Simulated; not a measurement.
The gradient vanishes at this geometry of [H9Si5]+ (point group C1).

```xyz
14

Si     0.0315     1.4341     0.3621
Si     2.1852     0.6247     0.0470
Si     1.0368    -1.3281     0.6544
Si    -1.1964    -1.0271    -0.2552
Si    -1.8333     1.2077    -0.8961
H     -0.3574     1.3564     1.7992
H      3.1219     1.2088     1.0297
H      2.5774     0.7112    -1.3755
H      1.5098    -2.5669    -0.0095
H      0.9551    -1.4266     2.1293
H     -1.0707    -1.6863    -1.5795
H     -2.2062    -1.6057     0.6586
H     -1.6993     1.4172    -2.3499
H     -3.0544     1.6803    -0.2144
```
Charge +1, spin multiplicity 1.

Task: Is this stationary point a minimum or a saddle point for PBE0/def2-TZVP, unrestricted as run? Give the evidence from the Hessian.

Result: Minimum. Harmonic wavenumbers (cm⁻¹): 46, 79, 122, 131, 298, 317, 330, 358, 398, 412, 436, 438, 494, 512, 525, 535, 550, 566, 623, 638, 646, 692, 755, 864, 883, 883, 898, 2213, 2225, 2233, 2259, 2266, 2268, 2271, 2291, 2307. No other multiplicity that converged ends lower. At this point <S²> = 0.00.
